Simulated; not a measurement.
Values are calculated unless marked as measured or tabulated.
Mc, 115 electrons, occupied as [Rn] 5f14 6d10 7p3 7d2 (a chosen configuration; the ground configuration is not known).

Level of theory: Dirac Kohn-Sham, LDA (Slater exchange, Perdew-Zunger correlation), spin-unpolarised, spherical densities, point nucleus; open shells fill j = l - 1/2 first (a radial shooting solver on a logarithmic mesh with Libxc functionals).

Energy parts (eV):
part                       energy
total                 -1393105.00
kinetic                2128822.78
electron-nucleus      -3990916.50
Hartree                 488619.33
exchange-correlation    -19630.62

Orbitals (lengths in bohr, moments of r in powers of bohr):
orbital  occ.  eigenvalue (eV)   <1/r>       <r^4>
1s1/2       2        -208053.0   209.2   5.059e-08
2s1/2       2        -42894.73   56.52   5.946e-06
2p1/2       2        -41544.68   55.96   3.095e-06
2p3/2       4        -28799.91   29.68  0.00001040
3s1/2       2        -11563.66   19.38   0.0002179
3p1/2       2        -10975.81   19.14   0.0001767
3p3/2       4        -7875.586   12.14   0.0004222
3d3/2       4        -7078.706   12.04   0.0002522
3d5/2       6        -6573.482   11.09   0.0003117
4s1/2       2        -3356.933   8.130    0.004098
4p1/2       2        -3081.548   7.963    0.003965
4p3/2       4        -2189.891   5.590    0.008351
4d3/2       4        -1800.147   5.426    0.007818
4d5/2       6        -1662.224   5.086    0.009283
4f5/2       6        -1151.436   4.879    0.007420
4f7/2       8        -1110.484   4.753    0.008034
5s1/2       2        -906.1158   3.740     0.05807
5p1/2       2        -784.2343   3.604     0.06345
5p3/2       4        -522.7352   2.686      0.1319
5d3/2       4        -356.7815   2.488      0.1698
5d5/2       6        -320.9559   2.346      0.2031
5f5/2       6        -123.3854   1.997      0.3894
5f7/2       8        -115.4422   1.944      0.4285
6s1/2       2        -186.6075   1.677      0.9373
6p1/2       2        -141.6678   1.555       1.223
6p3/2       4         -83.2027   1.168       2.959
6d3/2       4         -33.0204  0.9308       7.723
6d5/2       6         -27.9016  0.8667       10.11
7p1/2       2         -15.3846  0.5598       54.67
7p3/2       1          -8.2945  0.4100       174.4
7d3/2       2          -1.2415  0.2118        3017
7d5/2       0          -1.0670  0.1957        3992

The highest occupied level is 7d3/2 at -1.242 eV. Summed over all electrons, <r^2> = 153.2 bohr^2, which gives a Langevin (diamagnetic) susceptibility term of -121 x 10^-6 cm^3/mol. The density falls to 0.001 e/bohr^3 at r = 5.55 bohr.

Run time: the run behind this took 0.27 s of wall time on one thread (processor not recorded).
